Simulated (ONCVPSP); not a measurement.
Cutoff test, Ac (Z = 89), ONCV

| Item | Value |
| --- | --- |
| Element | Ac |
| Generator | ONCVPSP 4.0.1 |
| Type | optimised norm-conserving Vanderbilt (ONCV) |
| Functional | PBEsol |
| Relativity | scalar-relativistic |
| Frozen core | [Xe] 4f14 5d10 |
| Valence charge | 11 |
| Reference configuration | 6s2 6p6 6d1 7s2 |
| Partial waves | 6s+7s: rc 2.55 bohr, ncon 4, nbas 8, qcut 5 1/bohr, 2 projectors; 6p: rc 3.00 bohr, ncon 4, nbas 7, qcut 5.1 1/bohr, 3 projectors, debl 2.9 Ha; 6d: rc 4.00 bohr, ncon 5, nbas 10, qcut 3.3 1/bohr, 2 projectors, debl 1 Ha; f scattering state at 0.38 Ha: rc 3.85 bohr, ncon 4, nbas 7, qcut 2.5 1/bohr, 1 projector |
| Local potential | polynomial inside 1.95 bohr (lpopt 5, dvloc0 0 Ha) |
| Core correction | none |

In the f channel the program set the typed energies aside and used 0.000 Ha.

**Question.** For each optimised wave give the share of its norm inside rc, the residual kinetic energy above qcut (Ha) and the cutoffs (Ha) for errors of 10, 1, 0.1 and 0.01 mHa per electron.

**Answer.**

```
         wave  norm inside rc  residual KE  10 mHa  1 mHa  0.1 mHa     0.01 mHa
           6s           0.955      1.3e-06     6.3    8.4     10.1         11.3
           7s           0.080      2.0e-06     5.0    8.0      9.9         11.4
           6p           0.926      5.9e-08     2.9    5.1      8.3         10.0
p projector 2           0.191      1.3e-05     5.9    9.4     11.5         14.7
p projector 3           0.136      2.8e-04     9.8   11.6     22.2         29.7
           6d           0.686      5.0e-06     2.6    3.6      4.6          5.6
d projector 2           0.333      7.7e-05     3.4    4.6      5.5          7.0
f projector 1           0.889      2.0e-01    11.8   14.4     41.4  not reached
```

The occupied waves need 8.4 Ha and 10 Ha for 1 and 0.1 mHa. Note: no bound ghost flagged; GHOST(+) flagged for f at 49.4 eV, s at 60.4 eV, p at 208.1 eV. 1 of 4 tests not solved or not reliable.

Cost: the ONCVPSP run behind this took 7.7 s (wall time) on one thread (processor not recorded).
